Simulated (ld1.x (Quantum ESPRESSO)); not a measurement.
## Ta (Z = 73): excitation energies, all-electron against TM

- Element: tantalum (Ta)
- Generator: ld1.x (Quantum ESPRESSO) 7.5
- Type: norm-conserving Troullier–Martins (Kleinman–Bylander form)
- Functional: PBE
- Relativity: scalar-relativistic
- Frozen core: [Xe] 4f14
- Valence charge: 5
- Reference configuration: 5d3.5 6s1.5 6p0
- Partial waves: 6p (bound, empty): rc 4.20 bohr; 5d (bound): rc 1.95 bohr; 6s (bound): rc 2.80 bohr
- Local potential: the s channel
- Core correction: none

Energies are relative to the spin-unpolarised reference configuration 5d3.5 6s1.5 6p0; without spin polarisation the order of configurations can differ from experiment. The frozen-core shift is the all-electron ΔE with the core orbitals held at their reference shape minus the fully relaxed ΔE.

| valence configuration | charge | ΔE all-electron (eV) | error AE − PS (meV) | frozen-core shift (meV) |
| --- | --- | --- | --- | --- |
| 5d3 6s2 6p0 | 0 | -0.989 | 0.0 | +3.9 |
| 5d3 6s1 6p0 | +1 | 7.479 | -2.1 | +8.9 |
| 5d3 6s0 6p0 | +2 | 22.451 | +69 | +35 |
| 5d1 6s0 6p0 | +4 | 81.097 | +345 | +1144 |
| 5d3 6s0 6p2 | 0 | 7.606 | -0.2 | +20 |
| 5d3 6s1.5 6p0 | +0.5 | 2.472 | -2.7 | +4.6 |
| 5d2 6s2 6p1 | 0 | 1.997 | -29 | +86 |

Timing: the calculation behind this took 2.8 s on one thread (processor not recorded).
